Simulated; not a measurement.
Input (PBE/def2-TZVPD):

Input:
```yaml
crystal:
  periodic: [false, false, false]
  atoms:
    - {symbol: C, position_ang: [-1.59986225, -0.96342425, 0.53485818]}
    - {symbol: C, position_ang: [-1.84761398, 0.51089904, 0.53644546]}
    - {symbol: C, position_ang: [-0.52166099, 1.07140571, 0.10506725]}
    - {symbol: C, position_ang: [0.37574073, 0.10538681, -0.11956699]}
    - {symbol: C, position_ang: [-0.19878348, -1.27745223, 0.12438929]}
    - {symbol: C, position_ang: [1.71704168, 0.30791035, -0.53770049]}
    - {symbol: N, position_ang: [2.81173330, 0.43614752, -0.87710268]}
    - {symbol: H, position_ang: [-2.33629520, -1.70739986, 0.79609579]}
    - {symbol: H, position_ang: [-2.14746635, 0.89984308, 1.52110374]}
    - {symbol: H, position_ang: [-2.65465033, 0.81640878, -0.14626748]}
    - {symbol: H, position_ang: [-0.32640990, 2.12848321, -0.00722012]}
    - {symbol: H, position_ang: [0.37091151, -1.81755088, 0.89305295]}
    - {symbol: H, position_ang: [-0.13739311, -1.90116953, -0.77800237]}
basis:
  gaussian:
    orbitals: def2-TZVPD
hamiltonian:
  xc: {name: PBE}
magnetization: {spin_polarized: true, initial_magnetization: 1}
output: {forces: true}
```

Output:

```
Functional definition: PBE
integrals: 0.28 GiB planned
1529 factors; their error is unknown
0.48 GiB of the device are held for the grids
1.87 GiB of device memory are held for the factors and their scratch space
mean field: 2.47 GiB planned
mean field evaluation 1: about -7784.5899 eV, gradient 5.7e1 eV
mean field evaluation 2: about -7760.4174 eV, gradient 8.9e1 eV
mean field evaluation 4: about -7799.0267 eV, gradient 1.6e1 eV
mean field evaluation 8: about -7800.0848 eV, gradient 1.3e-1 eV
mean field evaluation 16: about -7800.0415 eV, gradient 1.0e-3 eV
mean field -7800.04152712 eV, -286.6462390635 hartree, gradient 6.9e-5 eV, S^2 0.753921; 0 other end points of the search recorded, 0 dependent functions left out
the calculation of the forces begins
reference -7800.04158285 eV, -286.6462411118 hartree; 25, 24 occupied and 288, 289 virtual orbitals, 1529 factors
Total energy: -7800.04158285 eV, -286.6462411118 hartree
Atom 0 at    -1.599862    -0.963424     0.534858 Å, force     0.178025     0.186581    -0.063488 eV/Å
Atom 1 at    -1.847614     0.510899     0.536445 Å, force     0.264060    -0.190540    -0.070788 eV/Å
Atom 2 at    -0.521661     1.071406     0.105067 Å, force    -0.449417     0.166331     0.128381 eV/Å
Atom 3 at     0.375741     0.105387    -0.119567 Å, force     0.417201    -0.375023    -0.108139 eV/Å
Atom 4 at    -0.198783    -1.277452     0.124389 Å, force    -0.196738     0.240701     0.047800 eV/Å
Atom 5 at     1.717042     0.307910    -0.537700 Å, force    -1.430021    -0.174990     0.443743 eV/Å
Atom 6 at     2.811733     0.436148    -0.877103 Å, force     1.515477     0.178968    -0.469936 eV/Å
Atom 7 at    -2.336295    -1.707400     0.796096 Å, force    -0.216963    -0.223106     0.077160 eV/Å
Atom 8 at    -2.147466     0.899843     1.521104 Å, force    -0.105192     0.122655     0.254994 eV/Å
Atom 9 at    -2.654650     0.816409    -0.146267 Å, force    -0.232491     0.101714    -0.163505 eV/Å
Atom 10 at    -0.326410     2.128483    -0.007220 Å, force     0.054426     0.315802    -0.032358 eV/Å
Atom 11 at     0.370912    -1.817551     0.893053 Å, force     0.165983    -0.163827     0.192303 eV/Å
Atom 12 at    -0.137393    -1.901170    -0.778002 Å, force     0.035650    -0.185267    -0.236168 eV/Å
Dipole moment:    -0.897209    -0.092637     0.277550 e Å
```

It need not be the lowest isomer of its formula.
